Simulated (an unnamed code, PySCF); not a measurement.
H6ClInSi2, singlet, at a GFN2-xTB geometry (such geometries of metal compounds can be far from the true shape) (all electrons, no relativity), with bond 9-7 at 1.4 times its length. Base run: CASSCF(4,3)/STO-3G (PySCF).

Input for PySCF:
```python
from pyscf import gto, scf, mcscf
import numpy

mol = gto.M(
    atom='''
In   -0.04004391   -0.02002856    0.00796328
Cl   -2.12149705   -1.04641667    0.45327035
Si   -0.00440108    2.15918660   -1.46592261
H     1.16553180    1.99308766   -2.35262872
H     0.30546039    3.30752844   -0.59004446
H    -1.15855857    2.51632431   -2.30562013
Si    2.13493211   -1.10755576    1.01230665
H     2.96650904    0.04219321    1.42353620
H     3.16934629   -2.04997811   -0.51008009
H     2.04742503   -2.03076754    2.15469604
''',
    basis='sto-3g',
    verbose=3,
)

mf = scf.RHF(mol)
mf.kernel()
mc = mcscf.CASSCF(mf, 3, 4)
mc.fix_spin_(ss=0.0)
mc.kernel()
occ = numpy.linalg.eigvalsh(mc.fcisolver.make_rdm1(mc.ci, mc.ncas, mc.nelecas))[::-1]
ss = mc.fcisolver.spin_square(mc.ci, mc.ncas, mc.nelecas)[0]
print('natural occupations', occ.round(4), ' <S^2>', round(ss, 4))
```

Programs used: unnamed code, PySCF; a row that names a program was run with it.

Each row names what was changed in the base input (with any setting that the change needs).

```csv
change,ΔE vs base (kcal/mol),natural occupations,<S^2> of the state
base,0.000,2.00 1.87 0.13,0.00
code = unnamed,0.007,-,-
"active space = 8 electrons, 7 orbitals",(withheld),(withheld),0.00
"active space = 6 electrons, 8 orbitals",-14.14,1.98 1.97 1.87 0.13 0.03 0.01 0.01 0.00,0.00
orbitals = fixed (CASCI),27.25,2.00 2.00 0.00,0.00
correction = SC-NEVPT2,-61.89,2.00 1.87 0.13,0.00
conv_tol = 1e-5,0.005,2.00 1.87 0.13,0.00
start = MP2 natural orbitals,0.000,2.00 1.87 0.13,0.00
orbitals = fixed (CASCI); correction = SC-NEVPT2,(withheld),2.00 2.00 0.00,0.00
"active space = 2 electrons, 2 orbitals",0.228,1.87 0.13,0.00
"active space = 4 electrons, 4 orbitals",(withheld),(withheld),0.00
```

Question: Fill in the missing entries.

Answer: 
- active space = 8 electrons, 7 orbitals, ΔE vs base (kcal/mol): -12.16
- active space = 8 electrons, 7 orbitals, natural occupations: 2.00 1.98 1.97 1.87 0.13 0.03 0.01
- orbitals = fixed (CASCI); correction = SC-NEVPT2, ΔE vs base (kcal/mol): -49.64
- active space = 4 electrons, 4 orbitals, ΔE vs base (kcal/mol): -6.02
- active space = 4 electrons, 4 orbitals, natural occupations: 1.98 1.87 0.13 0.02

Active orbitals are taken around the Fermi level unless the row says otherwise; CASSCF can end in different local minima, and two programs can end on different orbitals. State-averaged rows give the lowest state.
